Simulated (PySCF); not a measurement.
Trend along the alkali metals: MBr molecules

PBE with triple-zeta basis sets in PySCF, for the lowest determinant that a PBE0 search found; no spin–orbit coupling. De refers to high-spin ground-configuration atoms. A positive dipole means M(−)Br(+).

```
 M                   basis  state (unpaired electrons)  Re (Å)  ωe (cm⁻¹)  De (eV)   μ (D)
Li            x2c-TZVPPall      singlet (closed shell)   2.176        557     4.24   -6.84
Na              def2-TZVPP      singlet (closed shell)   2.517        290     3.71   -8.53
 K              def2-TZVPP      singlet (closed shell)   2.854        212     3.88  -10.27
Rb            x2c-TZVPPall      singlet (closed shell)   2.943        166     3.92  -10.20
Cs              def2-TZVPP      singlet (closed shell)   3.091        146     4.05  -10.39
Fr  cc-pVTZ-X2C/cc-pVTZ-DK      singlet (closed shell)   3.136        134     3.88  -10.06
```

The shortest bond is that of LiBr (2.176 Å), the longest that of FrBr (3.136 Å).

The rows differ in basis set, which adds steps of its own.

Down a group the atoms grow and get heavier, so bonds lengthen and wavenumbers fall; this series shows no clear exception.

These are scalar-relativistic numbers at best; spin–orbit coupling would shift them, the dissociation energy most.
